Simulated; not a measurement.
Isolated molecules relaxed with PBE0-D4/def2-TZVP; ΔE leaves out vibrations. CCSD(T)/CBS is the MP2 limit (def2-TZVPP, def2-QZVPP) plus CCSD(T) − MP2 in def2-TZVPP, frozen cores. This one scheme is used for every species. DFT in def2-TZVPP. B3LYP here is the variant with VWN-RPA as its local correlation; programs differ in this. One conformer a species, not always the lowest.

`NBC[SiH2]Cl` + NH₃ → `NC[SiH2]Cl` + `BN`  (substitution at a C–B bond)

```json
{"level": "PBE-D4", "ΔE (kJ/mol)": "106.8", "difference from CCSD(T)/CBS": "-2.9"}
{"level": "r2SCAN-D4", "ΔE (kJ/mol)": "111.7", "difference from CCSD(T)/CBS": "2.0"}
{"level": "PBE0-D4", "ΔE (kJ/mol)": "108.6", "difference from CCSD(T)/CBS": "-1.1"}
{"level": "B3LYP-D4", "ΔE (kJ/mol)": "103.8", "difference from CCSD(T)/CBS": "-5.9"}
{"level": "ωB97X-V", "ΔE (kJ/mol)": "102.6", "difference from CCSD(T)/CBS": "-7.1"}
{"level": "ωB97M-V", "ΔE (kJ/mol)": "107.0", "difference from CCSD(T)/CBS": "-2.7"}
{"level": "B2PLYP", "ΔE (kJ/mol)": "103.6", "difference from CCSD(T)/CBS": "-6.1"}
{"level": "PBE", "ΔE (kJ/mol)": "103.6", "difference from CCSD(T)/CBS": "-6.1"}
{"level": "r2SCAN", "ΔE (kJ/mol)": "110.6", "difference from CCSD(T)/CBS": "0.9"}
{"level": "PBE0", "ΔE (kJ/mol)": "105.6", "difference from CCSD(T)/CBS": "-4.1"}
{"level": "B3LYP", "ΔE (kJ/mol)": "98.9", "difference from CCSD(T)/CBS": "-10.8"}
{"level": "HF/def2-TZVPP", "ΔE (kJ/mol)": "95.2", "difference from CCSD(T)/CBS": "-14.5"}
{"level": "MP2/def2-TZVPP", "ΔE (kJ/mol)": "113.0", "difference from CCSD(T)/CBS": "3.3"}
{"level": "SCS-MP2/def2-TZVPP", "ΔE (kJ/mol)": "105.8", "difference from CCSD(T)/CBS": "-3.9"}
{"level": "CCSD/def2-TZVPP", "ΔE (kJ/mol)": "106.3", "difference from CCSD(T)/CBS": "-3.4"}
{"level": "CCSD(T)/def2-TZVPP", "ΔE (kJ/mol)": "107.9", "difference from CCSD(T)/CBS": "-1.8"}
{"level": "HF/def2-QZVPP", "ΔE (kJ/mol)": "95.2", "difference from CCSD(T)/CBS": "-14.5"}
{"level": "MP2/def2-QZVPP", "ΔE (kJ/mol)": "114.0", "difference from CCSD(T)/CBS": "4.3"}
{"level": "SCS-MP2/def2-QZVPP", "ΔE (kJ/mol)": "106.8", "difference from CCSD(T)/CBS": "-2.9"}
{"level": "HF/CBS(def2)", "ΔE (kJ/mol)": "95.1", "difference from CCSD(T)/CBS": "-14.6"}
{"level": "MP2/CBS(def2)", "ΔE (kJ/mol)": "114.8", "difference from CCSD(T)/CBS": "5.1"}
{"level": "CCSD/CBS(def2)", "ΔE (kJ/mol)": "108.1", "difference from CCSD(T)/CBS": "-1.6"}
{"level": "CCSD(T)/CBS", "ΔE (kJ/mol)": "109.7", "difference from CCSD(T)/CBS": "0"}
```

Largest T1 diagnostic among the species: 0.012.

In def2-TZVPP, CCSD(T) changes the Hartree–Fock value by +12.7 kJ/mol (the triples alone add +1.6 kJ/mol) and MP2 changes it by +17.8 kJ/mol. The D4 term adds +4.9 kJ/mol with B3LYP and +3.0 kJ/mol with PBE0; it sums over pairs of atoms, weighted by their polarisabilities, and B3LYP, whose exchange is more repulsive, gets the larger term.

CCSD(T)/CBS has its own doubt, a few kJ/mol and more with outer-core shells, so smaller differences from it don't rank the levels.

Wall-clock times of runs on species here (4 to 12 atoms): PBE-D4/def2-TZVPP single point (4 runs), 0.7 to 2.9 s each on 2 to 4 threads; B97M-V/def2-TZVPP single point (3 runs), 1.2 to 7 s each on 2 threads; B3LYP-D4/def2-TZVPP single point (4 runs), 0.8 to 6 s each on 2 to 4 threads; PBE0-D4/def2-TZVP vibrational analysis (3 runs), 7.5 s to 2 min each on 2 threads; CCSD(T)/def2-QZVPP single point (2 runs), 10 to 18 s each on 2 threads; CCSD(T)/def2-TZVPP single point (4 runs), 1.6 s to 2.9 min each on 2 to 4 threads. They ran on various AMD EPYC, Arm Neoverse and Intel Xeon processors (where recorded). Some hosts were shared, so the times are rough. The program was a development build.
